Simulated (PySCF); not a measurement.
Correlation energy of At(2+) (astatine, charge +2)

[Xe] 4f14 5d10 6s2 6p3, high-spin 4S determinant. Calculation: PySCF 2.14, in aug-cc-pwCVTZ-DK3; the spin-free X2C one-electron Hamiltonian (Gaussian nucleus). Frozen: [Xe] 4f14 5d10; 5 electrons correlated.

| level | correlation energy (mhartree) |
| --- | --- |
| CCSD | -66.09 |
| (T) | -1.50 |
| CCSD(T) | -67.59 |

Diagnostics: T1 = 0.0024, D1 = 0.0061, largest double amplitude 0.033.

Question: Is a single reference adequate?

Answer: Yes, within this model without spin-orbit coupling: T1 lies below 0.03 and no double amplitude reaches 0.07.

Spin-orbit coupling is strong in this species, so the high-spin LS determinant is a model state.
